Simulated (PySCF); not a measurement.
## Predicted spectroscopic data

Computed data (PySCF): structure optimised with GFN2-xTB, shielding tensors at PBE0/pcSseg-1 (GIAO). One averaged value for each set of equivalent atoms, no solvent, one conformer, non-relativistic Hamiltonian.

References, each an isolated molecule treated in the same way: TMS for $^{1}$H, $^{13}$C. Splittings of carbon signals by F and P are missing where no couplings were computed. Where no couplings were computed, multiplicities follow the n + 1 count of equivalent neighbours, and m marks all less simple cases (inequivalent or close neighbours, rings, F or P nearby). Shifts are as computed. Against solution values, carbons near 30 ppm lie about +3 ppm off and those near 130 ppm about +5 ppm; carbons on Cl a further +6 ppm. Of 1309 compounds with measured shifts, 239 miss one by over three times the rms of a fit or turn the order of signals round; such compounds aren't used in these exercises. Carbons bonded to Cl come out too deshielded.

Compound 1 (C₇H₁₀OSi). $^{1}$H NMR (500 MHz, computed): δ 7.24 (m, 2H), 6.25 (d, 2H), 3.99 (m, 2H), 3.77 (s, 2H), 1.23 (m, 2H). $^{13}$C{$^{1}$H} NMR (computed): δ 155.8, 136.0, 73.3, 58.0, 14.4. Structure: `C1=C[Si]2(C=C1)CCOC2`.

Compound 2 (C₇H₁₀OSi). $^{1}$H NMR (500 MHz, computed): δ 6.81 (br s, 1H), 6.60 (m, 1H), 6.41 (s, 1H), 5.91 (br s, 1H), 4.88 (m, 1H), 4.81 (m, 2H), 4.46 (m, 1H), 2.05 (m, 2H). $^{13}$C{$^{1}$H} NMR (computed): δ 158.2 (CH), 149.6 (C), 146.8 (CH), 136.7 (CH2), 125.9 (C), 96.4 (CH2), 12.2 (CH2). Structure: `InChI=1S/C7H10OSi/c1-3-8-4-7-5-9-6(7)2/h3-4H,1-2,5,9H2/b7-4-`.

Compound 3 (C₄H₅ClF₂O₂). $^{1}$H NMR (500 MHz, computed): δ 3.71 (s, 3H), 2.94 (m, 1H), 2.83 (m, 1H). $^{13}$C{$^{1}$H} NMR (computed): δ 139.9, 82.2, 56.9, 53.1. Structure: SMILES [C@@]1(OC)(C(F)(F)Cl)CO1.

Compound 4 (C₇H₁₀OSi). $^{1}$H NMR (500 MHz, computed): δ 7.81 (m, 1H), 7.49 (m, 1H), 6.71 (m, 1H), 6.45 (br s, 1H), 5.90 (br s, 1H), 4.64 (q, 2H), 0.26 (t, 3H). $^{13}$C{$^{1}$H} NMR (computed): δ 148.1 (CH), 144.9 (C), 142.6 (CH), 134.9 (C), 132.3 (CH2), 117.5 (CH), -6.0 (CH3). Structure: SMILES C=C([SiH2]C)C1=COC=C1.

Time and hardware: 4 timed runs behind this (PBE0/pcSseg-1 NMR shielding; inputs of 14 to 19 atoms) took 48 to 81 s of wall time each, on one thread of Arm Neoverse N1. The hosts were shared with other jobs, which can slow a run.
